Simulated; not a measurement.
Results of a calculation; reference values are marked as such.
Problem. Am47+, configuration [Kr] 4d10 4f2. Code: a radial shooting solver on a logarithmic mesh with Libxc functionals. Model: non-relativistic Kohn-Sham, TPSS, spin-polarised, spherical densities, point nucleus; open shells are filled with parallel spins first (spin-orbit coupling, left out, can overturn this in heavy ions); meta-GGA in the generalised Kohn-Sham scheme; relativity is left out, which matters for an element this heavy. Some entries of the table are withheld. Estimate them.

| orbital | occ. | eigenvalue (eV) | r(max) (bohr) |
|---|---|---|---|
| 1s down | 1 | -109567.9 | 0.01057 |
| 1s up | 1 | -109567.9 | 0.01057 |
| 2s up | 1 | -20885.03 | 0.05711 |
| 2s down | 1 | -20884.87 | 0.05711 |
| 2p up | 3 | -20290.24 | 0.04419 |
| 2p down | 3 | -20290.14 | 0.04419 |
| 3s up | 1 | -6863.532 | 0.1534 |
| 3s down | 1 | -6858.804 | 0.1534 |
| 3p up | 3 | -6578.421 | 0.1436 |
| 3p down | 3 | -6574.131 | 0.1436 |
| 3d up | 5 | -6050.990 | 0.1119 |
| 3d down | 5 | -6047.859 | 0.1119 |
| 4s up | 1 | -3076.093 | 0.3209 |
| 4s down | 1 | -3071.930 | 0.3209 |
| 4p up | 3 | -2942.889 | (1) |
| 4p down | 3 | -2938.526 | (2) |
| 4d up | 5 | (3) | 0.2996 |
| 4d down | 5 | (4) | 0.2998 |
| 4f up | 2 | -2392.475 | 0.2437 |
| 4f down | 0 | -2386.122 | 0.2440 |

Solution. 
(1) 4p up r(max) (bohr): 0.3158
(2) 4p down r(max) (bohr): 0.3159
(3) 4d up eigenvalue (eV): -2701.596
(4) 4d down eigenvalue (eV): -2696.668

Timing: the run behind this took 0.19 s of wall time on one thread (processor not recorded).
